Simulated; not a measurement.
Values are calculated unless marked as measured or tabulated.
Problem. The mean radii <r> (bohr) of the occupied orbitals of an atom or ion are listed with their occupations. Code: a radial shooting solver on a logarithmic mesh with Libxc functionals. Model: Dirac Kohn-Sham, PBE, spin-unpolarised, spherical densities, finite nucleus; Fermi nuclear charge, rms radius of each element as measured or else 0.836 A^(1/3) + 0.57 fm.

| orbital | occ. | <r> |
|---|---|---|
| 1s1/2 | 2 | 0.01052 |
| 2s1/2 | 2 | 0.04319 |
| 2p1/2 | 2 | 0.03386 |
| 2p3/2 | 4 | 0.04655 |
| 3s1/2 | 2 | 0.1139 |
| 3p1/2 | 2 | 0.1056 |
| 3p3/2 | 4 | 0.1282 |
| 3d3/2 | 4 | 0.1095 |
| 3d5/2 | 6 | 0.1158 |
| 4s1/2 | 2 | 0.2447 |
| 4p1/2 | 2 | 0.2404 |
| 4p3/2 | 4 | 0.2822 |
| 4d3/2 | 4 | 0.2741 |
| 4d5/2 | 6 | 0.2855 |
| 4f5/2 | 6 | 0.2655 |
| 4f7/2 | 8 | 0.2708 |
| 5s1/2 | 2 | 0.4883 |
| 5p1/2 | 2 | 0.4981 |
| 5p3/2 | 4 | 0.5824 |
| 5d3/2 | 4 | 0.6225 |
| 5d5/2 | 6 | 0.6491 |
| 6s1/2 | 2 | 1.029 |
| 6p1/2 | 2 | 1.113 |
| 5f5/2 | 6 | 0.7934 |
| 6p3/2 | 4 | 1.361 |
| 5f7/2 | 8 | 0.8141 |
| 7s1/2 | 2 | 2.625 |
| 6d3/2 | 4 | 1.897 |
| 6d5/2 | 1 | 2.041 |

Name the element and its charge. Open shells, if any, fill j = l - 1/2 first.

Solution. Z = 108, hassium, charge +1: Hs+ in [Rn] 5f14 6d5 7s2. The 1s radius gives Z: for a bare nucleus <r> = (2 gamma + 1)/(2Z) with gamma = sqrt(1 - (Z/c)^2), 0.01033 bohr for Z = 108, and screening makes it slightly larger (0.01052 here). The occupations add up to 107, and the charge is Z minus that.

Run time: the run behind this took 0.22 s of wall time on one thread (processor not recorded).
